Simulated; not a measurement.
C18⁻ (started as a model of: cyclo[18]carbon), relaxed as a doublet with UKS PBE-D4/def2-SVP, starting from the PBE-D4/def2-SVP geometry of the neutral singlet. Force threshold 0.03 eV/Å.

Start:

```xyz
18

C    -0.1595   -2.6676   -2.5833
C    -0.3815   -1.6437   -3.3471
C    -0.5543   -0.3961   -3.6559
C    -0.6656    0.8935   -3.5795
C    -0.6885    2.0620   -3.0174
C    -0.6380    3.0114   -2.1360
C    -0.5015    3.5545   -0.9665
C    -0.3118    3.7200    0.3054
C    -0.0791    3.3844    1.5361
C     0.1587    2.6888    2.6042
C     0.3776    1.6305    3.3210
C     0.5547    0.3988    3.6853
C     0.6574   -0.8868    3.5514
C     0.6928   -2.0784    3.0416
C     0.6334   -2.9881    2.1193
C     0.5080   -3.5825    0.9738
C     0.3140   -3.6902   -0.3039
C     0.0834   -3.4106   -1.5487
```

```tsv
step	energy (eV)	largest force component (eV/Å)	SCF passes
1	-18617.5171	0.863	85
2	-18617.5747	0.375	48
3	-18617.6172	0.386	41
4	-18617.6680	0.513	36
5	-18617.7236	0.478	34
6	-18617.7425	0.188	36
7 (rejected)	-18617.7064	0.455	38
8	-18617.7465	0.253	37
9	-18617.7496	0.078	37
10	-18617.7502	0.072	34
11	-18617.7502	0.027	32
12	-18617.7503	0.008	31
```

Force components are those of the run's own axes.

End:

Cartesian coordinates in Å:
```
C -0.1525 -2.6971 -2.5687
C -0.3772 -1.7014 -3.3614
C -0.5401 -0.4164 -3.5954
C -0.6498 0.8606 -3.5049
C -0.6820 2.0679 -2.9764
C -0.6232 2.9731 -2.0649
C -0.5111 3.6657 -0.9528
C -0.3090 3.7144 0.3257
C -0.0868 3.5443 1.6007
C 0.1528 2.6973 2.5686
C 0.3772 1.7014 3.3611
C 0.5400 0.4164 3.5953
C 0.6498 -0.8605 3.5044
C 0.6822 -2.0679 2.9762
C 0.6233 -2.9733 2.0649
C 0.5114 -3.6663 0.9531
C 0.3090 -3.7144 -0.3256
C 0.0860 -3.5438 -1.6002
```

By distances, no bond broke or formed. The bond that changes most is C13–C14, from 1.30 to 1.32 Å (atoms count from 1).

The force fell under the threshold at step 11, but the optimiser went on. No frequencies were taken in this run, so the end may be a saddle point.

Hardware: 4 threads of Arm Neoverse V2 on a shared host. Wall time 93 s, peak host memory 1.1 GiB.
